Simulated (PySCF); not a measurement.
Cl₂Zn (SMILES [Cl][Zn][Cl]), singlet, geometry from GFN2-xTB (which is bent here, whereas the real gas-phase molecule is linear and so has no dipole moment).

PySCF was given this input:
```python
from pyscf import gto, scf, dft

mol = gto.M(
    atom='''
Zn    0.10825094    0.38059368    0.21210131
Cl    1.30904056   -0.00597581   -1.49586408
Cl   -1.50007163   -0.66566009    1.12156766
''',
    basis='def2-svp',
    verbose=3,
)

mf = dft.RKS(mol)
mf.xc = 'wb97x'
mf.kernel()
mf.analyze()
```

Q: Give the total energy at the level WB97X/def2-SVP (PySCF).

A: -2699.3785 Eh

Q: What HOMO energy does WB97X/def2-SVP give?

A: -10.87 eV

Q: Give the HOMO-LUMO gap at the level WB97X/def2-SVP.

A: 10.15 eV

Q: What dipole moment does WB97X/def2-SVP give?

A: 3.34 D

Q: Give the number of basis functions at the level WB97X/def2-SVP.

A: 67

Q: Predict the nuclear repulsion energy from WB97X/def2-SVP.

A: 293.4620 Eh
